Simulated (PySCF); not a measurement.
C5H10OSi.
Atom-mapped SMILES: `[CH2:1]=[C:2]([O:3][CH3:4])[C@@H:5]1[CH2:6][SiH2:7]1` (hydrogens: H8, H9 on C1; H10, H11, H12 on C4; H13 on C5; H14, H15 on C6; H16, H17 on Si7)

The same species was optimised twice, with GFN2-xTB and with PBE0-D3(BJ)/def2-SVP (PySCF), and the same property calculations (PySCF, gas phase) were run on both structures.

| coordinate | GFN2-xTB | PBE0-D3(BJ)/def2-SVP | change |
| --- | --- | --- | --- |
| C5–Si7 (Å) | 1.904 | 1.884 | -0.020 |
| C6–Si7 (Å) | 1.873 | 1.854 | -0.019 |
| C2–O3 (Å) | 1.373 | 1.354 | -0.019 |
| C1=C2 (Å) | 1.331 | 1.344 | +0.013 |
| C2–C5 (Å) | 1.466 | 1.477 | +0.011 |
| O3–C4 (Å) | 1.403 | 1.398 | -0.005 |
| C5–C6 (Å) | 1.539 | 1.542 | +0.003 |
| C2–C5–Si7 (°) | 117.3 | 121.3 | +4.0 |
| C2–C5–C6 (°) | 117.8 | 118.8 | +1.0 |
| C5–Si7–C6 (°) | 48.1 | 48.7 | +0.6 |
| C1–C2–O3 (°) | 125.5 | 125.0 | -0.5 |
| C2–O3–C4 (°) | 118.1 | 118.6 | +0.5 |
| C1–C2–C5 (°) | 123.9 | 124.3 | +0.4 |
| C5–C6–Si7 (°) | 67.0 | 66.7 | -0.3 |
| C6–C5–Si7 (°) | 64.9 | 64.6 | -0.3 |
| C1–C2–O3–C4 (°) | 0 | 0 | 0 |
| C1–C2–C5–C6 (°) | -143 | -143 | 0 |

Rotational constants: A = 3799, B = 1493, C = 1275 MHz (GFN2-xTB) against A = 3913, B = 1429, C = 1241 MHz (PBE0-D3(BJ)/def2-SVP). Point groups within 0.08 Å: C1 and C1.

On the GFN2-xTB structure: lowest singlet, TDDFT (eV) 5.82 [wB97X-D/def2-SVPD]; isotropic polarisability (au) 93.6 [wB97X-D/def2-SVPD]; HOMO (eV) -7.93 [wB97X-D/def2-SVPD]; LUMO (eV) 1.75 [wB97X-D/def2-SVPD]; dipole (D) 0.69 [wB97X-D/def2-SVPD].

**Question.** What do these properties become on the PBE0-D3(BJ)/def2-SVP structure?

**Answer.** 
| property | level | on GFN2-xTB | on PBE0-D3(BJ)/def2-SVP | change |
| --- | --- | --- | --- | --- |
| lowest singlet, TDDFT (eV) | wB97X-D/def2-SVPD | 5.82 | 5.86 | +0.04 |
| isotropic polarisability (au) | wB97X-D/def2-SVPD | 93.6 | 94.9 | +1.3 |
| HOMO (eV) | wB97X-D/def2-SVPD | -7.93 | -7.93 | 0.00 |
| LUMO (eV) | wB97X-D/def2-SVPD | 1.75 | 1.76 | +0.01 |
| dipole (D) | wB97X-D/def2-SVPD | 0.69 | 0.62 | -0.07 |
| energy, GFN2-xTB geometry as zero (kcal/mol) | wB97X-D/def2-SVPD | 0.0 | -1.8 | -1.8 |

The heavy atoms differ by 0.055 Å rms after alignment. Among bonds between heavy atoms C2–O3, C5–Si7 and C6–Si7 change most and about equally (-0.020 to -0.019 Å). Changes are differences of the printed values. Neither structure is proved a minimum here.

Conformer computed: `[CH2:1]=[C:2]([O:3][CH3:4])[C@@H:5]1[CH2:6][SiH2:7]1`: C1–C2–O3–C4 0°, C1–C2–C5–C6 -143°.

wB97X-D is run here without its empirical dispersion term; that term would change no orbital, density or response property at a fixed geometry.

Wall times with 17 atoms in the input: TDDFT wB97X-D/def2-SVPD (2 runs), 1.8 to 2.6 min each; PBE0-D3(BJ)/def2-SVP geometry optimisation, 2.6 min. They ran on one thread of Arm Neoverse N1 or Arm Neoverse V1. The times give a sense of scale, and aren't a controlled comparison. The hosts were shared with other jobs, which can slow a run.
